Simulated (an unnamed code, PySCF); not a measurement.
Gas-phase reaction in SMILES: NC1CCCC1 -> [NH]C1CCCC1 + H atom (the H-N bond at the site shown breaks; other sites are not compared here)
Geometries: B3LYP-D3(BJ)/def2-TZVP minima from the unnamed code, one conformer each, not searched for the lowest. Frequencies are from the unnamed code or PySCF.

Wanted: bond dissociation energy (enthalpy at 298 K, with B3LYP-D3(BJ) rigid-rotor harmonic-oscillator terms), in kcal/mol. Cores are frozen in the correlated levels unless marked. UHF or UKS for open shells. Spin-orbit coupling is left out. No relativistic terms. CBS marks a two-point X^-3 extrapolation of the correlation energy; Hartree-Fock from the larger set. The bracket is a focal-point correction in the basis named.

```csv
level,program,bond dissociation energy (kcal/mol)
HF/STO-3G,unnamed code,82.3
HF/cc-pVQZ,unnamed code,70.4
PBE/def2-TZVPD,unnamed code,95.3
BLYP/def2-TZVPD,unnamed code,94.1
CAM-B3LYP-D3(BJ)/def2-TZVPD,unnamed code + dftd3,98.0
LC-wPBE-D4/def2-TZVPD,unnamed code + dftd4,97.1
MP2/6-31G,unnamed code,88.1
MP2/cc-pVDZ,unnamed code,95.3
RI-MP2/cc-pVTZ,unnamed code,101.0
SCS-MP2/cc-pVTZ,unnamed code,101.1
CCSD/6-31G*,unnamed code,87.8
CCSD/cc-pVTZ,unnamed code,97.5
CCSD(T)/cc-pVDZ,unnamed code,93.3
CCSD(T)/cc-pVTZ,unnamed code,98.3
"RI-MP2/CBS(cc-pVTZ,cc-pVQZ)+[CCSD(T)-MP2]/cc-pVTZ",unnamed code,101.1
```
